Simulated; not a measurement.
Exchange energies: the exact (Fock) value of the Kohn-Sham orbitals and density-functional approximations, in hartree. Species: No+ [Rn] 5f14 7s1; Eu [Xe] 4f7 6s2; V21+ [He]; Lu+ [Xe] 4f14 6s2; N3+ [He] 2s2. Calculated with a radial shooting solver on a logarithmic mesh with Libxc functionals: non-relativistic Kohn-Sham, LDA (Slater exchange, Perdew-Wang correlation), spin-polarised, spherical densities, point nucleus. Every spin shell is full or empty, so the densities are truly spherical. Functionals are evaluated on that one density, not self-consistently.

\begin{tabular}{lrrrrr}
functional & No+ & Eu & V21+ & Lu+ & N3+ \\ \hline
exact & -511.515 & -230.211 & -14.1186 & -282.176 & -5.09970 \\
LDA & -494.37 & -220.57 & -12.114 & -271.45 & -4.4501 \\
B88 & -512.01 & -230.68 & -14.004 & -283.05 & -5.0929 \\
PBE & -510.06 & -229.69 & -13.833 & -281.86 & -5.0522 \\
PBEsol & -503.44 & -225.87 & -13.232 & -277.50 & -4.8330 \\
revPBE & -510.41 & -229.94 & -14.039 & -282.13 & -5.1136 \\
PW91 & -511.93 & -230.63 & -13.875 & -282.99 & -5.0689 \\
PW86 & -509.34 & -229.91 & -14.079 & -281.91 & -5.1382 \\
WC & -508.89 & -228.87 & -13.556 & -280.98 & -4.9476 \\
B86b & -511.63 & -230.57 & -13.967 & -282.89 & -5.0961 \\
APBE & -512.74 & -231.22 & -14.050 & -283.63 & -5.1321 \\
TPSS & -509.24 & -229.71 & -14.123 & -281.69 & -5.1261 \\
revTPSS & -507.20 & -228.41 & -14.122 & -280.23 & -5.1153 \\
SCAN & -511.64 & -230.72 & -14.124 & -282.89 & -5.0823 \\
r2SCAN & -510.46 & -230.12 & -14.124 & -282.20 & -5.0783 \\
\end{tabular}

Time and hardware: 5 timed runs behind this took 0.08 to 0.5 s of wall time each (median 0.36 s), on one thread (processor not recorded).
